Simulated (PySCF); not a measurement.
## Electron correlation in Po⁺ (polonium, charge +1)

[Xe] 4f14 5d10 6s1 6p3 7s1, high-spin 6S determinant (an excited configuration). All numbers are calculated (PySCF 2.14, scalar relativity through the core potential, in aug-cc-pVTZ-PP with one added diffuse shell each of d, f type with ECP60MDF (6s5p5d3f, 67 functions)). Frozen: 5s2 5p6 5d10; 5 electrons correlated.

MP2 pair energies summed by pair of shells (mhartree):

```
 pair  energy  share (%)
6p-6p  -11.28       48.6
6p-7s   -9.13       39.3
6s-6p   -2.50       10.8
6s-7s   -0.31        1.3
```

Total MP2 correlation energy: -23.22 mhartree.

Same-spin part -23.22 and opposite-spin part 0.00 mhartree; SCS-MP2 scales them by 1/3 and 6/5 to -7.74 mhartree.

Spin-orbit coupling is strong in this species, so the high-spin LS determinant is a model state.
